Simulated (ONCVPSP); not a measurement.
**Pseudopotential generation for Ra: ONCV, PBE, scalar-relativistic.**

ONCVPSP 4.0.1 was run on this input:

```
# ATOM AND REFERENCE CONFIGURATION
# atsym  z   nc   nv     iexc    psfile
  Ra 88.00   13    2        4      upf
#
#   n    l    f
    1    0    2.00
    2    0    2.00
    2    1    6.00
    3    0    2.00
    3    1    6.00
    3    2   10.00
    4    0    2.00
    4    1    6.00
    4    2   10.00
    4    3   14.00
    5    0    2.00
    5    1    6.00
    5    2   10.00
    6    0    2.00
    6    1    6.00
#
# PSEUDOPOTENTIAL AND OPTIMIZATION
# lmax
    2
#
#   l,   rc,      ep,       ncon, nbas, qcut
    0    2.55    0.00    3    5    4.40
    1    3.45    0.00    4    8    3.10
    2    2.80    0.08    5    8    3.00
#
# LOCAL POTENTIAL
# lloc, lpopt,  rc(5),   dvloc0
    4    5    1.65    0.00
#
# VANDERBILT-KLEINMAN-BYLANDER PROJECTORs
# l, nproj, debl
    0    2    2.70
    1    2    1.80
    2    1    3.90
#
# MODEL CORE CHARGE
# icmod, fcfact, rcfact
    1    0.40    0.00
#
# LOG DERIVATIVE ANALYSIS
# epsh1, epsh2, depsh
   -3.00    5.00    0.02
#
# OUTPUT GRID
# rlmax, drl
    6.00    0.01
#
# TEST CONFIGURATIONS
# ncnf
    4
# nvcnf
#   n    l    f
    3
    6    0    2.00
    6    1    6.00
    7    0    2.00
#
    3
    6    0    2.00
    6    1    6.00
    7    0    1.00
#
    3
    6    0    2.00
    6    1    6.00
    7    0    1.50
#
    4
    6    0    2.00
    6    1    6.00
    6    2    1.00
    7    0    1.00
#
```

Command:

```bash
oncvpsp.x < Ra.dat > Ra.out
```

Output (shortened: citation, most of the input echo, consistency checks and plot data are left out):

```
ONCVPSP  (Optimized Norm-Conservinng Vanderbilt PSeudopotential)
scalar-relativistic version 4.0.1

test_data: must have ncon+3 <= nbas <= ncon+5, l=   0
 for nproj=2
ERROR: test_data found   1 ERROR; stopping
```

The run stopped because the input breaks a rule of the program on the basis size: nbas must lie between ncon + 3 and ncon + 5.

The run took about 0.01 s on one core of a shared server CPU.
